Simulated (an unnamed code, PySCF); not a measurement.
Species: C2H8NSi, net charge 0, doublet state. It need not be the lowest isomer of its formula. 
Structure (B3LYP-D3(BJ)/def2-TZVP (unnamed code) minimum search):
```
N
C 1 1.4498
H 2 1.0897 1 110.44
H 2 1.0959 3 108.05 1 120.66
H 2 1.0976 3 108.27 4 116.37
C 1 1.4498 2 113.73 3 178.90
H 6 1.0897 1 110.44 2 -178.90
H 6 1.0959 7 108.05 1 -120.66
H 6 1.0976 7 108.27 8 -116.37
Si 1 1.7311 2 122.01 3 -17.84
H 10 1.4930 1 106.32 2 40.26
H 10 1.4930 11 110.34 3 -140.38
```
Charge 0, spin multiplicity 2.

Dipole moments at this geometry, in debye (magnitudes).

```json
[
 {"level": "revPBE/def2-TZVPD", "program": "unnamed code", "dipole (D)": "1.79"},
 {"level": "PBE0/def2-TZVPD", "program": "unnamed code", "dipole (D)": "1.64"},
 {"level": "BHLYP/def2-TZVPD", "program": "unnamed code", "dipole (D)": "1.50"},
 {"level": "TPSSh/def2-TZVPD", "program": "PySCF", "dipole (D)": "?"},
 {"level": "r2SCANh/def2-TZVPD", "program": "unnamed code", "dipole (D)": "1.67"},
 {"level": "HSE06/def2-TZVPD", "program": "unnamed code", "dipole (D)": "1.64"},
 {"level": "LC-wPBE/def2-TZVPD", "program": "unnamed code", "dipole (D)": "1.47"},
 {"level": "wB97M-V/def2-TZVPD", "program": "unnamed code", "dipole (D)": "1.57"},
 {"level": "wB97X-V/def2-TZVPD", "program": "unnamed code", "dipole (D)": "1.58"},
 {"level": "CCSD(T)/aug-cc-pV(D+d)Z", "program": "unnamed code", "dipole (D)": "?"}
]
```

Q: What belongs in the gaps?

A: 
- TPSSh/def2-TZVPD, dipole (D): 1.72
- CCSD(T)/aug-cc-pV(D+d)Z, dipole (D): 1.63
